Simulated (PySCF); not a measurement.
Working out the ionisation energy of At

At [Xe] 4f14 5d10 6s2 6p5 (2P) → At⁺ [Xe] 4f14 5d10 6s2 6p4 (3P). Calculation: PySCF 2.14, in aug-cc-pwCVTZ-DK3 (11s10p8d5f1g, 125 functions); scalar relativity by spin-free X2C-1e. Frozen: [Xe] 4f14 5d10. Energies in hartree (1 hartree = 27.21139 eV):

```json
{"part": "UHF", "At (lower)": "-22864.660608", "At⁺ (upper)": "-22864.330611"}
{"part": "CCSD correlation", "At (lower)": "-0.122645", "At⁺ (upper)": "-0.094730"}
{"part": "(T)", "At (lower)": "-0.004018", "At⁺ (upper)": "-0.002482"}
```

What does Hartree-Fock give?

(-22864.330611) − (-22864.660608) = 0.329997 hartree = 8.980 eV.

What do CCSD and CCSD(T) give?

The CCSD correlation energies differ by 0.027915 hartree = 0.760 eV and the triples by 0.001536 hartree = 0.042 eV, so CCSD gives 9.740 eV and CCSD(T) 9.782 eV.

Reference: 9.318 eV (measured; NIST Atomic Spectra Database, ionization energies), between the lowest levels; spin-orbit coupling is absent from the calculation.

What remains against the reference includes basis incompleteness, the frozen core and higher excitations.
